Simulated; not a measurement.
The numbers below are computed, except where a source is named.
Problem. Fl, configuration [Rn] 5f14 6d10 7s2 7p2 (a chosen configuration; the ground configuration is not known). Code: a radial shooting solver on a logarithmic mesh with Libxc functionals. Model: Dirac Kohn-Sham, XLYP, spin-unpolarised, spherical densities, point nucleus; open shells fill j = l - 1/2 first. Some entries of the table are withheld. Estimate them.

orbital,occ.,eigenvalue (hartree),<r> (bohr)
1s1/2,2,(1),0.009359
2s1/2,2,-1530.349,0.03848
2p1/2,2,-1481.678,0.02982
2p3/2,4,-1036.598,0.04370
3s1/2,2,-411.2660,0.1026
3p1/2,2,-390.0481,0.09505
3p3/2,4,-281.9769,0.1198
3d3/2,4,-253.0793,0.1020
3d5/2,6,-235.2367,0.1086
4s1/2,2,-118.4463,0.2206
4p1/2,2,-108.5160,0.2167
4p3/2,4,-77.54329,0.2616
4d3/2,4,(2),0.2528
4d5/2,6,(3),0.2644
4f5/2,6,(4),0.2435
4f7/2,8,(5),0.2489
5s1/2,2,-31.24980,0.4354
5p1/2,2,-26.87984,0.4430
5p3/2,4,-17.89711,0.5304
5d3/2,4,-11.92193,(6)
5d5/2,6,-10.68036,(7)
6s1/2,2,-5.88896,0.8807
6p1/2,2,-4.30195,0.9386
5f5/2,6,-3.59540,0.6671
5f7/2,8,-3.32492,0.6829
6p3/2,4,-2.35088,1.168
6d3/2,4,-0.61648,1.499
7s1/2,2,-0.49078,2.202
6d5/2,6,-0.46027,1.622
7p1/2,2,-0.17924,2.851
7p3/2,0,-0.05442,4.504

Solution. 
(1) 1s1/2 eigenvalue (hartree): -7460.095
(2) 4d3/2 eigenvalue (hartree): -63.43425
(3) 4d5/2 eigenvalue (hartree): -58.58605
(4) 4f5/2 eigenvalue (hartree): -40.09471
(5) 4f7/2 eigenvalue (hartree): -38.66014
(6) 5d3/2 <r> (bohr): 0.5586
(7) 5d5/2 <r> (bohr): 0.5839

Timing: the run behind this needed 0.33 s of wall time on one thread (processor not recorded).
